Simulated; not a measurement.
Values are calculated unless marked as measured or tabulated.
Species: Er III. Configuration: [Xe] 4f12. Level of theory: scalar-relativistic Kohn-Sham, r2SCAN, spin-polarised, spherical densities, finite nucleus; open shells are filled with parallel spins first (spin-orbit coupling, left out, can overturn this in heavy ions); meta-GGA in the generalised Kohn-Sham scheme; Fermi nuclear charge, rms radius 5.2516 fm (a radial shooting solver on a logarithmic mesh with Libxc functionals).

Unscreened Slater integrals over Kohn-Sham orbitals (hartree). They are taken over the spin-up orbitals. Empty in this configuration: 6s.

\begin{tabular}{lr}
integral & value \\ \hline
F0(4f,4f) & 1.1704 \\
F2(4f,4f) & 0.54208 \\
F4(4f,4f) & 0.33752 \\
F6(4f,4f) & 0.24212 \\
F0(4f,5p) & 0.73211 \\
F2(4f,5p) & 0.24831 \\
G2(4f,5p) & 0.13404 \\
G4(4f,5p) & 0.10161 \\
F0(4f,5s) & 0.83032 \\
G3(4f,5s) & 0.15675 \\
F0(4f,6s) & 0.34977 \\
G3(4f,6s) & 0.014213 \\
F0(5p,5p) & 0.61112 \\
F2(5p,5p) & 0.32848 \\
F0(5p,5s) & 0.65720 \\
G1(5p,5s) & 0.43704 \\
F0(5p,6s) & 0.33181 \\
G1(5p,6s) & 0.027886 \\
F0(5s,5s) & 0.71859 \\
F0(5s,6s) & 0.33780 \\
G0(5s,6s) & 0.015116 \\
F0(6s,6s) & 0.26837 \\
\end{tabular}

Derived for the open shells (J is the average intra-shell exchange parameter used in DFT+U). 4f: F4/F2 = 0.623, F6/F2 = 0.447, J = (286 F2 + 195 F4 + 250 F6)/6435 = 0.04373 hartree.

The calculation behind this took 0.35 s (wall time) on one thread (processor not recorded).
